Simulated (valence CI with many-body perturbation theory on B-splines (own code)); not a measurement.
**Fm⁸⁵⁺: what the settings do**

Computed by relativistic CI+MBPT: five valence electrons over a frozen Dirac-Fock core [Ne], a basis of 6 s, 6 p, 5 d, 3 f, 1 g functions for each j, with the one-electron correlation potential Σ1, the two-electron term Σ2, the three-electron term Σ3, Breit, model QED; selected CI, second order for the rest, scaled by the run's own slope (own B-spline code, finite nucleus).

No measured spectrum was set against this ion. As an estimate, large intervals hold to a few tenths of a per cent, small ones and those within an open d or f shell to about a per cent. Among the levels kept, up to 850 cm⁻¹ of a level comes from second order outside the variational space, and about a tenth of that is noise between levels of different J, which matters for small intervals.

The reference run has the lowest level (3s^2 3p1/2^2 3p3/2) J=3/2 and an ionisation energy of 12395.5 eV. Its largest variational space holds 9999 state functions.

Levels are named by their leading jj configuration (3d3/2^4 stands for four electrons in 3d with j = 3/2), which in mixed levels can hold well under half, so a name can repeat and another be missing. Letters in brackets count levels of one name in rising energy.

Changed runs:
A. highest l with Σ1, explicit Σ2 and valence Breit (higher l get mean screening factors) 3 → 2; Breit term on → off
B. averaging of valence orbitals over low configurations on → off; orbitals per symmetry with explicit Σ2 and valence Breit (the others get mean screening factors) 5 → 3
C. QED terms on → off; Davidson tolerance 2e-05 → 0.0003
D. closed core [Ne] → [Ne] 3s1 (bad on purpose)

Excitation energies of the reference run in cm⁻¹, and shifts in cm⁻¹:

```csv
Level,Reference,A,B,C
(3s^2 3p1/2^2 3d3/2) J=3/2,2744240,+2953,+141,+29852
(3s^2 3p1/2^2 3d5/2) J=5/2,5534510,+59800,+210,+23854
(3s^2 3p1/2 3p3/2^2) J=3/2,12710800,+142972,-68,-2702
(3s^2 3p1/2 3p3/2^2) J=5/2,12834800,+156447,-188,-2599
(3s^2 3p1/2 3p3/2^2) J=1/2,13024100,+138166,+6.2,-2510
(3s 3p1/2^2 3p3/2^2) J=5/2,15055800,+55603,-119,+96943
(3s^2 3p1/2 3p3/2 3d3/2) J=3/2 [a],15303000,+94455,+25,+54216
(3s 3p1/2^2 3p3/2^2) J=1/2,15395000,+61965,+97,+59225
(3s^2 3p1/2 3p3/2 3d3/2) J=5/2 [a],15402900,+160543,-48,+29019
(3s^2 3p1/2 3p3/2 3d3/2) J=1/2 [a],15464500,+135370,+85,+53252
(3s^2 3p1/2 3p3/2 3d3/2) J=3/2 [b],15485800,+135319,+1.2,+46400
(3s^2 3p1/2 3p3/2 3d3/2) J=7/2,15535900,+176379,-134,+27069
Ionisation energy (eV),12395.5,+13.4,+0.0013,+3.1
```

Run D: It gave no result: the perturbation theory needs a core of closed shells. The program said: "the core must hold closed shells only".

Timing: 4 of the runs behind this needed 23 to 27 s of wall time each, on one thread of Intel Xeon Platinum 8259CL (Skylake/Cascade Lake). The hosts were shared with other jobs.
